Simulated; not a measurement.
Question: Coherent X-ray form factor from a spherical all-electron density. All-electron calculation, scalar-relativistic Kohn-Sham, exchange-only r2SCAN, spin-polarised, spherical densities, finite nucleus; meta-GGA in the generalised Kohn-Sham scheme; Fermi nuclear charge, rms radius of each element as measured or else 0.836 A^(1/3) + 0.57 fm. Program: a radial shooting solver on a logarithmic mesh with Libxc functionals.

sin(theta)/lambda (1/angstrom),f0 (electrons)
0.05,99.970
0.1,97.156
0.15,93.159
0.2,88.546
0.25,83.706
0.3,78.902
0.4,70.028
0.5,62.563
0.6,56.447
0.8,47.163
1,40.452
1.25,34.185
1.5,29.191
2,21.377

The species is in the configuration that NIST lists as its ground one. Which atom or ion scatters so?

Answer: The lawrencium ion Lr2+, [Rn] 5f14 7s1. Extrapolating in s^2 from the first two rows gives f0(0) = 100.9, near the electron count 101; among species with that count, the fall with angle is slower the higher Z, and the table is that of Z = 103; from so few rows the species is fixed only to a neighbour or two.

Run time: the calculation behind this needed 0.33 s of wall time on one thread of AMD EPYC 7R43. The host was shared with other jobs.
